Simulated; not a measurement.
Species: Md IV. Configuration: [Rn] 5f12.

Calculated with a radial shooting solver on a logarithmic mesh with Libxc functionals: Dirac Kohn-Sham, Slater X-alpha with alpha = 0.665, spin-unpolarised, spherical densities, finite nucleus; open shells fill j = l - 1/2 first; Fermi nuclear charge, rms radius 5.89 fm (estimated from 0.836 A^(1/3) + 0.57 fm).

Energy parts (hartree):
total: -35779.9873
kinetic: 46375.8215
electron-nucleus: -94680.7470
Hartree: 13066.2099
exchange: -541.2716

Orbitals (lengths in bohr, moments of r in powers of bohr):
orbital  occ.  eigenvalue (hartree)      <r>  small-component weight
1s1/2       2             -5353.808  0.01182                1.59e-01
2s1/2       2             -1038.130  0.04869                3.82e-02
2p1/2       2             -1006.344  0.03878                3.85e-02
2p3/2       4             -780.2871  0.05032                3.11e-02
3s1/2       2             -270.2941   0.1274                1.33e-02
3p1/2       2             -255.3099   0.1189                1.33e-02
3p3/2       4             -201.9738   0.1395                1.11e-02
3d3/2       4             -178.2706   0.1196                1.10e-02
3d5/2       6             -168.0953   0.1255                1.05e-02
4s1/2       2             -73.10930   0.2748                5.00e-03
4p1/2       2             -66.07895   0.2713                4.91e-03
4p3/2       4             -51.52724   0.3106                4.06e-03
4d3/2       4             -40.39654   0.3039                3.85e-03
4d5/2       6             -37.82775   0.3150                3.65e-03
4f5/2       6             -23.14492   0.2972                3.31e-03
4f7/2       8             -22.42693   0.3025                3.23e-03
5s1/2       2             -17.66385   0.5564                1.76e-03
5p1/2       2             -14.72511   0.5719                1.66e-03
5p3/2       4             -10.89711   0.6543                1.33e-03
5d3/2       4              -6.58893   0.7130                1.11e-03
5d5/2       6              -6.02418   0.7411                1.04e-03
6s1/2       2              -3.29498    1.220                4.30e-04
6p1/2       2              -2.40229    1.348                3.49e-04
6p3/2       4              -1.79103    1.606                2.43e-04
5f5/2       6              -1.29001    1.024                5.77e-04
5f7/2       6              -1.20680    1.057                5.47e-04

The highest occupied level is 5f7/2 at -32.839 eV. The electron density at the nucleus is 1.322e+07 e/bohr^3. The density falls to 0.001 e/bohr^3 at r = 3.31 bohr. For comparison, the ionisation energy in NIST's Atomic Spectra Database is 40.0 eV (semi-empirical). In exact Kohn-Sham theory the highest level is minus the ionisation energy, but local and semilocal functionals leave it too shallow, through self-interaction and a potential that decays too fast; potentials with the right tail come closer.

Beside tabulated values, note that spin-unpolarised runs miss the spin-polarisation part of the exchange energy of open shells.

The run behind this took 0.21 s on one thread (processor not recorded).
